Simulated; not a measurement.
Reactions of C₂H₉NOSi, SMILES `COC(N)[SiH3]`.

Calculated with an electronic-structure code (gas phase, PBE0-D4/def2-TZVP geometries, no zero-point term in ΔE). CCSD(T)/CBS is the MP2 limit (def2-TZVPP, def2-QZVPP) plus CCSD(T) − MP2 in def2-TZVPP, frozen cores. This one scheme is used for every species. For Se outer-core shells are correlated without core-valence functions, which leaves a few kJ/mol of doubt a bond. Scalar relativity is left out up to krypton. Each species was taken in one conformer, which may not be the lowest.

```json
{"reaction": "`COC(N)[SiH3]` + `NCF` → `FCN[SiH3]` + `COCN`", "HF/CBS(def2) (kJ/mol)": "-86", "CCSD(T)/CBS(def2) (kJ/mol)": "-70"}
{"reaction": "`COC(N)[SiH3]` + `C=CS` → `C=C([SiH3])S` + `COCN`", "HF/CBS(def2) (kJ/mol)": "-35", "CCSD(T)/CBS(def2) (kJ/mol)": "-33"}
{"reaction": "`COC(N)[SiH3]` → `COCN` + `[SiH2]`", "HF/CBS(def2) (kJ/mol)": "179", "CCSD(T)/CBS(def2) (kJ/mol)": "206"}
{"reaction": "`COC(N)[SiH3]` + `C=N[SiH](N)O` → `C=N[SiH](N)[SiH3]` + `COC(N)O`", "HF/CBS(def2) (kJ/mol)": "125", "CCSD(T)/CBS(def2) (kJ/mol)": "124"}
{"reaction": "`COC(N)[SiH3]` → `CC(O)N[SiH3]`", "HF/CBS(def2) (kJ/mol)": "-140", "CCSD(T)/CBS(def2) (kJ/mol)": "-135"}
{"reaction": "`COC(N)[SiH3]` + H₂Se → `NC([SiH3])[SeH]` + CH₃OH", "HF/CBS(def2) (kJ/mol)": "-2", "CCSD(T)/CBS(def2) (kJ/mol)": "-16"}
{"reaction": "`COC(N)[SiH3]` → `C[SiH2]NCO`", "HF/CBS(def2) (kJ/mol)": "-167", "CCSD(T)/CBS(def2) (kJ/mol)": "-163"}
{"reaction": "`COC(N)[SiH3]` → `C[Si](C)(N)O`", "HF/CBS(def2) (kJ/mol)": "-414", "CCSD(T)/CBS(def2) (kJ/mol)": "-422"}
{"reaction": "`COC(N)[SiH3]` + H₂ → `COCN` + SiH₄", "HF/CBS(def2) (kJ/mol)": "-83", "CCSD(T)/CBS(def2) (kJ/mol)": "-50"}
{"reaction": "`COC(N)[SiH3]` → `CO[SiH](C)N`", "HF/CBS(def2) (kJ/mol)": "-326", "CCSD(T)/CBS(def2) (kJ/mol)": "-316"}
```

Largest T1 diagnostic: 0.014, for `[SiH2]`.

Wall-clock times of runs on species here (2 to 14 atoms): PBE0-D4/def2-TZVPP single point (19 runs), 0.05 to 4.2 s each on 2 to 4 threads, plus one NVIDIA H100 GPU for 2 of the runs; MP2/def2-QZVPP single point (12 runs), 3.5 to 37 s each on 2 to 4 threads, plus one NVIDIA H100 GPU for 2 of the runs. They ran on various AMD EPYC, Arm Neoverse and Intel Xeon processors (where recorded). Some hosts and some GPUs were shared, so the times are rough. The program was a development build.
